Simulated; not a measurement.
C2H3NSi, SMILES `[C-]#[N+][C][SiH3]` (excited singlet) (charge 0, multiplicity 1). This singlet is an excited state, 0.57 eV above the relaxed triplet at the level B3LYP/cc-pVTZ // PBE0-D3(BJ)/def2-TZVP.

Cartesian coordinates (Å):
```xyz
7

C      2.8555    -0.0316    -0.2199
N      1.7338    -0.3567     0.0729
C      0.5811    -0.7926     0.4345
Si    -0.9785     0.1604    -0.0161
H     -1.6086     0.4345     1.2993
H     -1.7824    -0.8294    -0.7754
H     -0.8010     1.4155    -0.7954
```
Charge 0, multiplicity 1.

Frozen-core energies in 6-31g from the program at a geometry from PBE0-D3(BJ)/def2-TZVP; the HF reference has <S^2> = 0.00 (restricted, and unstable towards unrestricted orbitals) and the T1 diagnostic is 0.020.

```json
[
 {"level": "HF", "energy (Ha)": "-420.56806", "difference from CCSDTQ (mHa)": "357.01"},
 {"level": "MP2", "energy (Ha)": "-420.87181", "difference from CCSDTQ (mHa)": "53.27"},
 {"level": "CCSD", "energy (Ha)": "-420.90824", "difference from CCSDTQ (mHa)": "16.83"},
 {"level": "CCSD(T)", "energy (Ha)": "-420.92248", "difference from CCSDTQ (mHa)": "2.59"},
 {"level": "CCSDT", "energy (Ha)": "-420.92387", "difference from CCSDTQ (mHa)": "1.21"},
 {"level": "CCSDT(Q)", "energy (Ha)": "-420.92515", "difference from CCSDTQ (mHa)": "-0.07"},
 {"level": "CCSDTQ", "energy (Ha)": "-420.92507", "difference from CCSDTQ (mHa)": "0.00"}
]
```
